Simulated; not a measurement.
Reactions of C2H3BrF2, SMILES `FCC(F)Br`.

Gas-phase electronic energies from the program, PBE0-D4/def2-TZVP geometries. CBS: MP2 limit from def2 TZ/QZ plus the TZ coupled-cluster correction, frozen cores. This one scheme is used for every species, atoms too. DFT in def2-TZVPP. No spin–orbit coupling; open shells (•) take unrestricted orbitals. Spin–orbit coupling would lower the free atoms: a little for C, F; clearly for Br. def2 core potentials past Kr. For Br, I outer-core shells are correlated without core-valence functions, so the limit isn't a true one: a few kJ/mol of doubt a bond, and 10 to 20 or more in all where bonds break to atoms. Scalar relativity is left out up to krypton. Each species was taken in one conformer, which may not be the lowest.

| reaction | B2PLYP (kcal/mol) | CCSD(T)/CBS(def2) (kcal/mol) |
| --- | --- | --- |
| `FCC(F)Br` → `FCBr` + `[CH]F` | 89.2 | 90.2 |
| `FCC(F)Br` → `FC(F)Br` + `[CH2]` (triplet) | 96.3 | 99.3 |
| `FCC(F)Br` → Br• + 2 C• + 2 F• + 3 H• | 684.1 | 693.9 |
| `FCC(F)Br` + HI → `FCC(F)I` + HBr | -1.9 | -3.0 |
| `FCC(F)Br` + H₂ → `CC(F)Br` + H–F | -28.0 | -29.5 |
| `FCC(F)Br` → `F[CH]Br`• + `[CH2]F`• | 90.6 | 96.9 |
| `FCC(F)Br` + BH₃ → `BCC(F)Br` + H–F | -23.8 | -26.5 |
| `FCC(F)Br` + SiH₄ → `FCC([SiH3])Br` + H–F | -15.9 | -20.4 |
| `FCC(F)Br` + HI → `FCC(Br)I` + H–F | -4.7 | -9.5 |
| `FCC(F)Br` + HCl → `FC(Cl)Br` + fluoromethane | 10.3 | 11.4 |

Largest T1 diagnostic: 0.018, for `[CH]F`.

Wall times of runs on species here (2 to 11 atoms): PBE0-D4/def2-TZVPP single point (21 runs), 0.05 to 9 s each on 2 to 4 threads; PBE0-D4/def2-TZVP vibrational analysis (18 runs), 0.15 s to 2.1 min each on 2 to 4 threads, plus one NVIDIA H100 GPU for one of the runs. They ran on various AMD EPYC and Arm Neoverse processors (where recorded). Some hosts and some GPUs were shared, so the times are rough. The program was a development build.
